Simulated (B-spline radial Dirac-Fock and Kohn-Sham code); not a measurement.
Model: Dirac-Fock energy differences between relaxed states, corrected for Breit and QED terms. Program: a radial B-spline solver. Correlation and solid-state effects are left out.

Question: An atom or ion in its tabulated ground configuration has these computed binding energies (the last is its least bound level). Which is it?

| level | binding energy (eV) |
| --- | --- |
| 2s | 23906.0 |
| 3p3/2 | 4803.2 |
| 3d5/2 | 3988.7 |
| 4d5/2 | 931.0 |
| 5s | 464.8 |
| 5d3/2 | 211.4 |
| 5f | 84.95 |

Answer: Am⁶⁺: Z = 95 with 89 electrons, [Rn] 5f3.

Question: An atom or ion in its tabulated ground configuration has these computed binding energies (the last is its least bound level). Which is it?

```
level  binding energy (eV)
   1s             110687.0
   2s              21502.7
2p3/2              17325.6
   3s               6188.5
3d3/2               4494.1
4p3/2               1907.8
   4f               1279.9
```

Answer: Th³²⁺: Z = 90 with 58 electrons, [Kr] 4d10 4f12. The hydrogen-like estimate √(E/Ry) = 90.2 for the K level lies 0.2 above Z (screening lowers it, relativity raises it); the outermost level, at 1279.9 eV, fixes the charge.

Question: Identify the element and charge state from the binding energies below (tabulated ground configuration; the least bound level is included).

```csv
level,binding energy (eV)
1s,155371.4
2s,35219.4
2p3/2,27824.8
3s,13173.2
3p1/2,12774.0
3p3/2,11120.2
3d,10396.4
```

Answer: No⁷⁷⁺: Z = 102 with 25 electrons, [Ar] 3d7. The hydrogen-like estimate √(E/Ry) = 106.9 for the K level lies 4.9 above Z (screening lowers it, relativity raises it); the outermost level, at 10396.4 eV, fixes the charge.
